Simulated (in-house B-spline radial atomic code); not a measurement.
Whole-atom quantities along the 26-electron series, configuration [Ar] 3d8. Computed with a B-spline radial code for spherical atoms: non-relativistic Hartree-Fock, average of the configuration, point nuclei.

For ions that NIST doesn't list, the configuration is carried over from the isoelectronic series.

This level leaves out relativity, spin-orbit splitting included, which matters for heavy ions.

| ion | Z | E/Z² (Eh) | Σ<r²> (bohr²) | n(0)/Z³ (bohr⁻³) | Lamb diamagnetic shielding (ppm) | repulsion over attraction |
| --- | --- | --- | --- | --- | --- | --- |
| Hs82+ | 108 | -2.5947 | 0.30096 | 0.72113 | 10484.8 | 0.051154 |
| Mt83+ | 109 | ? | ? | ? | ? | ? |
| Ds84+ | 110 | ? | ? | ? | ? | ? |
| Rg85+ | 111 | -2.6023 | 0.28294 | 0.7216 | 10792.5 | 0.049835 |
| Cn86+ | 112 | -2.6048 | 0.27729 | 0.72176 | 10895.1 | 0.04941 |
| Fl88+ | 114 | -2.6095 | 0.26649 | 0.72205 | 11100.2 | 0.048582 |
| Mc89+ | 115 | -2.6118 | 0.26133 | 0.7222 | 11202.8 | 0.048178 |
| Lv90+ | 116 | -2.6141 | 0.25631 | 0.72234 | 11305.4 | 0.047781 |
| Ts91+ | 117 | ? | ? | ? | ? | ? |
| Og92+ | 118 | -2.6186 | 0.2467 | 0.72262 | 11510.5 | 0.047005 |

Q: Fill in the row of Mt83+.

A: E/Z² (Eh): -2.5973; Σ<r²> (bohr²): 0.29477; n(0)/Z³ (bohr⁻³): 0.72129; Lamb diamagnetic shielding (ppm): 10587.4; repulsion over attraction: 0.050706.

Q: Fill in the row of Ds84+.

A: E/Z² (Eh): -2.5998; Σ<r²> (bohr²): 0.28876; n(0)/Z³ (bohr⁻³): 0.72145; Lamb diamagnetic shielding (ppm): 10690; repulsion over attraction: 0.050267.

Q: Fill in the row of Ts91+.

A: E/Z² (Eh): -2.6164; Σ<r²> (bohr²): 0.25144; n(0)/Z³ (bohr⁻³): 0.72248; Lamb diamagnetic shielding (ppm): 11407.9; repulsion over attraction: 0.04739.

Q: With what power of Z does the column «Σ<r²> (bohr²)» change over this range?

A: A fit of the logarithm of its size against log Z from Z = 108 to 118 has slope -2.24. Unscreened non-relativistic hydrogenic orbitals would give -2.

Timing: 10 timed runs behind this needed 0.03 to 0.05 s of wall time each (median 0.05 s), on one thread (processor not recorded).
